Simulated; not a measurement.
Basis-set extrapolation for C$_{2}$H$_{5}$FSSi, SMILES `C=C(F)[SiH2]S` (PBE0-D4/def2-TZVP geometry, frozen core). Multiplicity 1, RHF reference.

```json
{"": "HF", "def2-TZVPP": "-864.649128", "def2-QZVPP": "-864.677203"}
{"": "MP2 correlation", "def2-TZVPP": "-0.864534", "def2-QZVPP": "-0.934769"}
{"": "CCSD(T) correlation", "def2-TZVPP": "-0.951319", "def2-QZVPP": "not run"}
```

Energies in hartree. Use E(X) = E(∞) + A·exp(−7.88·√X) for Hartree–Fock and E(X) = E(∞) + B·X^(−2.97) for correlation, with X = 3 and 4, and add CCSD(T) minus MP2 of the smaller set to the MP2 limit.

Task: What is the CCSD(T) energy at the basis-set limit?

Result: HF limit: -864.677203 + (-0.028075) × 0.13774 = -864.68107. MP2 limit: -0.934769 + (-0.070235) × 0.74074 = -0.98679. Higher-order term: -0.951319 − (-0.864534) = -0.08679. Total: -865.75465 hartree, 404.9 kJ/mol below CCSD(T)/def2-TZVPP.

Wall times of runs on this molecule (10 atoms): PBE0-D4/def2-TZVPP single point, 1.1 s; PBE0-D4/def2-TZVP vibrational analysis, 54 s. They ran on 4 threads of AMD EPYC 9R45. The hosts were shared, so the times are rough. The program was a development build.
